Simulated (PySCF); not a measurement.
**Identify the compound**

An unknown has the formula C9H13F. Its calculated NMR data are:

¹H NMR (500 MHz, computed): δ 5.48 (m, 1H), 2.95 (m, 1H), 2.79 (s, 1H), 1.57 (m, 1H), 1.13 (d, 3H), 1.03 (d, 3H), 0.82 (d, 3H).

¹³C{¹H} NMR (computed): δ 150.8 (C), 132.7 (CH), 89.1 (CH), 81.0 (C), 39.4 (CH), 38.6 (CH), 24.5 (CH3), 21.6 (CH3), 16.4 (CH3).

One averaged value for each set of equivalent atoms, one computed conformer, no solvent model, no relativistic terms. PBE0/pcSseg-1 with gauge-including orbitals; GFN2-xTB structure; PySCF.

δ = σ(ref) − σ, references computed at the same level: ¹H, ¹³C vs TMS.

Which of these isomers gave the spectra?
A. C=C/C=C(/F)CC1CCC1
B. C#C/C(F)=C/[C@H](C)C(C)C
C. C=C(F)[C@@H]1C[C@H]2CC[C@@H]1C2

## Answers

B. 

The formula gives 3 degrees of unsaturation (no ring in the answer). 9 carbon signals for 9 carbons: no two carbons are equivalent. Carbon types of the structure: 2 × C, 4 × CH, 3 × CH3, which accounts for all hydrogens. δC 150.8: fully substituted alkene carbon; the olefinic region. δC 132.7: alkene CH; the olefinic region. δC 89.1: terminal alkyne carbon; sp carbons lie upfield of alkene carbons because the cylindrical π system leaves one tensor component strongly shielded. δC 81.0: alkyne carbon; the triple bond shields along its axis, which puts it between sp3 and sp2 carbons. δC 38.6: sp3 CH; aliphatic region, no heteroatom directly attached.

The others: C=C(F)[C@@H]1C[C@H]2CC[C@@H]1C2 would give 13 signals for carbon-bound and other non-exchanging H, not 7; C=C/C=C(/F)CC1CCC1 would give 8 carbon signals, not 9.

Splittings by ¹⁹F in the carbon and heteronuclear signals aren't shown, as no couplings were computed. Shifts are as computed. Against solution values, carbons near 30 ppm lie about +3 ppm off and those near 130 ppm about +5 ppm. Of 1309 compounds with measured shifts, 239 miss one by over three times the rms of a fit or turn the order of signals round; such compounds aren't used in these exercises. Multiplicities follow the n + 1 count of equivalent neighbours, as no J values were calculated; m marks all less simple cases, F and P coupling included.

Timing: 3 timed runs behind this (PBE0/pcSseg-1 NMR shielding; inputs of 23 atoms) took 50 s to 1.7 min of wall time each, on one thread of Arm Neoverse N1 or Arm Neoverse V1 (where recorded). Some hosts were shared with other jobs.
